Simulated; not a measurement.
Reactions of CH$_{9}$BOSi$_{2}$, SMILES `C[SiH2]OB[SiH3]`.

Isolated molecules relaxed with PBE0-D4/def2-TZVP; ΔE leaves out vibrations. CCSD(T)/CBS is the MP2 limit (def2-TZVPP, def2-QZVPP) plus CCSD(T) − MP2 in def2-TZVPP, frozen cores. This one scheme is used for every species. Double bonds are as drawn, so ΔE can hold a change between cis and trans. Triplets are unrestricted, without spin–orbit coupling. For Br, Se outer-core shells are correlated without core-valence functions, which leaves a few kJ/mol of doubt a bond. Scalar relativity is left out up to krypton. Each species was taken in one conformer, which may not be the lowest.

Order these by ΔE at CCSD(T)/CBS, lowest first. (An estimate is asked.)
A. `C[SiH2]OB[SiH3]` + `BC=O` → `O=CB[SiH3]` + `BO[SiH2]C`
B. `C[SiH2]OB[SiH3]` + `CC(=N)BO` → `C/N=C(\C)BO` + `[SiH3]BO[SiH3]`
C. `C[SiH2]OB[SiH3]` → `[SiH3]BO[SiH3]` + `[CH2]` (triplet)
D. `C[SiH2]OB[SiH3]` + `N[SiH2]S` → `[SiH3]N[SiH2]S` + `BO[SiH2]C`
E. `C[SiH2]OB[SiH3]` + `C[SeH]` → `C[Se]B[SiH3]` + `C[SiH2]O`
F. `C[SiH2]OB[SiH3]` → `COB[SiH3]` + `[SiH2]`
G. `C[SiH2]OB[SiH3]` + `CC(=N)[SiH3]` → `C/C([SiH3])=N\[SiH3]` + `BO[SiH2]C`
H. `C[SiH2]OB[SiH3]` + `O[SiH](Br)O[SiH3]` → `[SiH3]O[SiH](Br)O[SiH3]` + `BO[SiH2]C`

H (-30.9 kcal/mol), D (-19.7 kcal/mol), G (-11.5 kcal/mol), A (-3.3 kcal/mol), E (+5.1 kcal/mol), B (+17.4 kcal/mol), F (+98.9 kcal/mol), C (+115.9 kcal/mol).

Largest T1 diagnostic: 0.021, for `BC=O`.

Wall-clock times of runs on species here (3 to 14 atoms): PBE0-D4/def2-TZVPP single point (19 runs), 0.25 to 5.5 s each on 2 to 4 threads, plus one NVIDIA H100 GPU for one of the runs; PBE0-D4/def2-TZVP vibrational analysis (15 runs), 0.9 s to 4 min each on 2 to 4 threads. They ran on various AMD EPYC, Arm Neoverse and Intel Xeon processors (where recorded). Some hosts and some GPUs were shared with other jobs. The program was a development build.
